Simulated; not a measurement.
Reactions of ClGaH₃NS, SMILES `[NH2][Ga]([SH])[Cl]`.

Computed with an electronic-structure code on PBE0-D4/def2-TZVP structures; ΔE is electronic, products minus reactants. CCSD(T)/CBS is the MP2 limit (def2-TZVPP, def2-QZVPP) plus CCSD(T) − MP2 in def2-TZVPP, frozen cores. This one scheme is used for every species. For Br, Ga outer-core shells are correlated without core-valence functions, which leaves a few kJ/mol of doubt a bond. Scalar relativity is left out up to krypton. One conformer a species, not always the lowest.

(1) Order these by ΔE at CCSD(T)/CBS, lowest first. (An estimate is asked.)
A. `[NH2][Ga]([SH])[Cl]` + CH₃NH₂ → `C[NH][Ga]([SH])[Cl]` + NH₃
B. `[NH2][Ga]([SH])[Cl]` + H–F → `[NH2][Ga]([F])[SH]` + HCl
C. `[NH2][Ga]([SH])[Cl]` + HCl → `[SH][Ga]([Cl])[Cl]` + NH₃
D. `[NH2][Ga]([SH])[Cl]` + HBr → `[NH2][Ga]([Cl])[Br]` + H₂S

Largest T1 diagnostic: 0.013, for `[NH2][Ga]([F])[SH]`.

Answers

(1) C (-16.6 kcal/mol), D (-8.7 kcal/mol), A (-0.6 kcal/mol), B (+9.0 kcal/mol).

Wall times of runs on species here: MP2/def2-QZVPP single point (5 runs), 4.9 to 65 s each. They ran on 2 to 4 threads of Intel Xeon at 2.5 GHz (where recorded). Some shared hosts; development build.
